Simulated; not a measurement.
Bk LV, 43 electrons, occupied as [Kr] 4d7. All-electron calculation, scalar-relativistic Kohn-Sham, BLYP, spin-polarised, spherical densities, finite nucleus; open shells are filled with parallel spins first (spin-orbit coupling, left out, can overturn this in heavy ions); Fermi nuclear charge, rms radius 5.82 fm (estimated from 0.836 A^(1/3) + 0.57 fm). Program: a radial shooting solver on a logarithmic mesh with Libxc functionals.

Normalised radial functions P(r) = r R(r), r in bohr:

| r | 4p down |
|---|---|
| 0.0005831 | 0.0065 |
| 0.0007413 | 0.0095 |
| 0.0009349 | 0.0138 |
| 0.001188 | 0.0201 |
| 0.001511 | 0.0293 |
| 0.001921 | 0.0426 |
| 0.002422 | 0.0611 |
| 0.003079 | 0.0883 |
| 0.003914 | 0.1269 |
| 0.004976 | 0.1808 |
| 0.006275 | 0.2517 |
| 0.007978 | 0.3486 |
| 0.01014 | 0.4720 |
| 0.01289 | 0.6191 |
| 0.01626 | 0.7722 |
| 0.02067 | 0.9135 |
| 0.02628 | 0.9867 |
| 0.0334 | 0.9196 |
| 0.04212 | 0.6503 |
| 0.05355 | 0.1273 |
| 0.06808 | -0.5678 |
| 0.08654 | -1.1890 |
| 0.1091 | -1.3636 |
| 0.1387 | -0.8064 |
| 0.1764 | 0.4143 |
| 0.2242 | 1.6799 |
| 0.2828 | 2.2099 |
| 0.3595 | 1.7998 |
| 0.457 | 0.9381 |
| 0.5809 | 0.2992 |
| 0.7326 | 0.0573 |
| 0.9314 | 0.0052 |

4p down: eigenvalue -3705.4 eV, 2 radial nodes at r = 0.0561, 0.164 bohr, <r> = 0.291 bohr, 90 % of the charge inside 0.416 bohr.

The calculation behind this took 0.21 s of wall time on one thread (processor not recorded).
